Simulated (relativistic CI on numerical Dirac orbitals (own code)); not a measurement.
# Level scheme of Bk⁷⁷⁺

Computed by Dirac-Coulomb-Breit CI, KLI orbitals optimised for each configuration, model QED, unscaled Slater integrals (own radial code, finite nucleus).

Configurations in the expansion (outside the closed core [Ne]): 3s2 3p6 3d2, 3s2 3p5 3d3, 3s 3p6 3d3, 3s2 3p6 3d 4s, 3s2 3p6 3d 4p, 3s2 3p6 3d 4d, 3s2 3p5 3d2 4s, 3s2 3p6 3d 4f, 3s2 3p5 3d2 4p, 3s2 3p6 4s2, 3s2 3p5 3d2 4d, 3p6 3d4, 3p5 3d5, 3p5 3d4 4s. Double excitations out of closed p, d and f shells are left out; levels of such configurations are missing from the list, as are those of other unlisted configurations, and high levels can miss mixing partners. These lack a partner that the ground configuration has and come out too high: 3s2 3p5 3d2 4p, 3s2 3p5 3d2 4d.

The lowest level is 3s2 3p6 3d2 3F_2, with 70 % of that term; Hund's rules for 3s2 3p6 3d2 give 3F with J = 2, in agreement.

```tsv
No.	Configuration	Term	J	E (10³ cm⁻¹)	%	jj configuration (%)
1	3s2 3p6 3d2	3F	2	0.0	70	3d3/2^2 (100)
2	3s2 3p6 3d2	3P	0	291.5	64	3d3/2^2 (100)
3	3s2 3p6 3d2	3F	3	2114.5	100	3d3/2 3d5/2 (100)
4	3s2 3p6 3d2	3P	2	2235.2	50	3d3/2 3d5/2 (100)
5	3s2 3p6 3d2	1G	4	2271.3	76	3d3/2 3d5/2 (100)
6	3s2 3p6 3d2	3P	1	2303.0	100	3d3/2 3d5/2 (100)
7	3p5 3d3(2D)	3D°	2	3175.0	28	3p3/2^3 3d3/2^3 (99)
8	3p5 3d3(2D)	3P°	1	3258.4	24	3p3/2^3 3d3/2^3 (98)
9	3p5 3d3(2D)	3P°	0	3286.6	51	3p3/2^3 3d3/2^3 (99)
10	3p5 3d3(2D)	3F°	3	3286.6	26	3p3/2^3 3d3/2^3 (100)
11	3s2 3p6 3d2	3F	4	4318.8	76	3d5/2^2 (100)
12	3s2 3p6 3d2	1D	2	4428.0	48	3d5/2^2 (100)
13	3s2 3p6 3d2	1S	0	4710.7	64	3d5/2^2 (100)
14	3p5 3d3(4F)	5F°	3	5175.6	38	3p3/2^3 3d3/2^2 3d5/2 (99)
15	3p5 3d3(4F)	5G°	4	5237.9	33	3p3/2^3 3d3/2^2 3d5/2 (99)
16	3p5 3d3(4P)	5S°	2	5260.5	22	3p3/2^3 3d3/2^2 3d5/2 (100)
17	3p5 3d3(4F)	5D°	2	5308.1	40	3p3/2^3 3d3/2^2 3d5/2 (99)
18	3p5 3d3(2G)	3H°	6	5312.0	42	3p3/2^3 3d3/2^2 3d5/2 (100)
19	3p5 3d3(4F)	5D°	1	5318.4	39	3p3/2^3 3d3/2^2 3d5/2 (100)
20	3p5 3d3(2F)	3G°	5	5323.4	34	3p3/2^3 3d3/2^2 3d5/2 (99)
21	3p5 3d3(4F)	3G°	3	5343.9	42	3p3/2^3 3d3/2^2 3d5/2 (99)
22	3p5 3d3(4F)	5D°	0	5346.5	41	3p3/2^3 3d3/2^2 3d5/2 (99)
23	3p5 3d3(2G)	3F°	4	5347.7	27	3p3/2^3 3d3/2^2 3d5/2 (100)
24	3p5 3d3(4F)	3G°	4	5417.9	37	3p3/2^3 3d3/2^2 3d5/2 (100)
25	3p5 3d3(4P)	3D°	2	5445.6	34	3p3/2^3 3d3/2^2 3d5/2 (99)
26	3p5 3d3(2P)	3S°	1	5458.8	32	3p3/2^3 3d3/2^2 3d5/2 (99)
27	3p5 3d3(2G)	3G°	3	5466.9	27	3p3/2^3 3d3/2^2 3d5/2 (99)
28	3p5 3d3(2G)	1H°	5	5502.8	33	3p3/2^3 3d3/2^2 3d5/2 (100)
29	3p5 3d3(2D)	3F°	4	5670.1	47	3p3/2^3 3d3/2^2 3d5/2 (99)
30	3p5 3d3(2D)	3P°	2	5719.0	27	3p3/2^3 3d3/2^2 3d5/2 (99)
```

Energies count from the lowest computed level; ° marks odd parity. Percentages are summed over parent terms; the parents shown are those of the largest component, closed shells are left out there. Filled j subshells are mostly left out of the jj labels.

The mean weight of the leading LS term, summed over parents, in these 30 levels is 46 %, and that of the leading jj configuration (from the same eigenvectors) 99 %, so jj coupling describes them better and the LS labels are nominal.

At this charge energies of transitions that change n are usually good to better than 1 %, and those within a shell (Δn = 0) to a few per cent.

LS names give the leading component of a level, which can be under half, so a name can repeat, a term be missing and a line seem to break the LS rules.

Run time: the calculation behind this took 2 s of wall time on one thread of Intel Xeon Platinum 8259CL (Skylake/Cascade Lake). The host was shared, so the time is rough.
